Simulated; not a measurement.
Am XIV, 82 electrons, occupied as [Xe] 4f14 5d(3/2: 4, 5/2: 5) 5f(5/2: 1, 7/2: 0) 6s2 6p(1/2: 2, 3/2: 0) (not the ground configuration). Method: Dirac Kohn-Sham, relativistic LDA (MacDonald-Vosko exchange, VWN5 correlation), spin-unpolarised, spherical densities, finite nucleus; Fermi nuclear charge, rms radius 5.9048 fm; computed with a radial shooting solver on a logarithmic mesh with Libxc functionals.

Spin-orbit splittings of the eigenvalues, e(l+1/2) - e(l-1/2), with zeta = 2 splitting/(2l+1) and mean radii in bohr:

shell  occ.  splitting (eV)  zeta (eV)  <r> j=l-1/2  <r> j=l+1/2
2p        6            4421       2947      0.04357      0.05415
3p        6            1029      685.9       0.1319       0.1509
3d       10           206.4      82.56       0.1298       0.1353
4p        6           273.7      182.5       0.3022       0.3393
4d       10           50.21      20.08       0.3341       0.3451
4f       14           13.56      3.874       0.3302       0.3355
5p        6           70.45      46.96       0.6416       0.7143
5d        9           11.26      4.506       0.7741       0.7965
5f        1           2.155     0.6158       0.9531       0.9645
6p        2           20.03      13.35        1.270        1.386

Time and hardware: the calculation behind this took 0.2 s (wall time) on one thread (processor not recorded).
